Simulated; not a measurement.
An input meant for the cluster B8Sb8 (charge 0, singlet).

```yaml
crystal:
  periodic: [true, true, true]
  atoms:
    - {symbol: B, position_ang: [0.890138, -1.764828, 0.226633]}
    - {symbol: B, position_ang: [0.789785, -0.193291, -0.569513]}
    - {symbol: B, position_ang: [0.522096, -0.084678, 1.126201]}
    - {symbol: B, position_ang: [-1.312244, -0.038391, 1.186749]}
    - {symbol: B, position_ang: [-0.418080, 0.462637, -1.597399]}
    - {symbol: B, position_ang: [-1.758936, -0.006849, -0.650729]}
    - {symbol: B, position_ang: [-0.583933, 0.936804, 0.124327]}
    - {symbol: B, position_ang: [2.014420, 0.627471, 0.547024]}
    - {symbol: Sb, position_ang: [-2.991134, -1.815330, -0.448713]}
    - {symbol: Sb, position_ang: [3.042979, -1.079985, -0.417219]}
    - {symbol: Sb, position_ang: [-0.323214, -2.038453, -1.697376]}
    - {symbol: Sb, position_ang: [0.450920, -1.985434, 2.405000]}
    - {symbol: Sb, position_ang: [0.441406, 2.406512, -2.512494]}
    - {symbol: Sb, position_ang: [-0.549628, 3.250820, 0.065631]}
    - {symbol: Sb, position_ang: [2.235763, 2.808200, -0.181129]}
    - {symbol: Sb, position_ang: [-2.450358, -1.485216, 2.393016]}
basis:
  gaussian: {orbitals: def2-mTZVP, fitting: {mean_field: def2-universal-jkfit}}
hamiltonian: {xc: {name: PBE0-DH}}
accuracy: high
output: {forces: true}
```

```sh
$ dft run in.yaml --threads 2 --pin off --events-out ev --progress --plain --max-ram 32768MiB --backend cuda --devices 0, --max-vram 18GiB
```

Shortened log:

```
Error: YAML parse error: error: line 2 column 3: crystal: missing field `lattice` (a structure is typed as `lattice` and `atoms`, a molecule's as `atoms` in Å alone, or read from a run's directory, `checkpoint`)
 --> <input>:2:3
1 | crystal:
2 |   periodic: [true, true, true]
3 |   atoms:
4 |     - {symbol: B, position_ang: [0.890138, -1.764828, 0.226633]}
```

Problem. What is wrong with this run?

Solution. The species is marked periodic without a cell. The input was rejected before any iteration.

Cost: the run behind this (16 atoms in its input) lasted 0.05 s of wall time on one NVIDIA H100 GPU, with 2 threads of AMD EPYC 7R13. The host and GPU were shared with other jobs. The program was a development build.
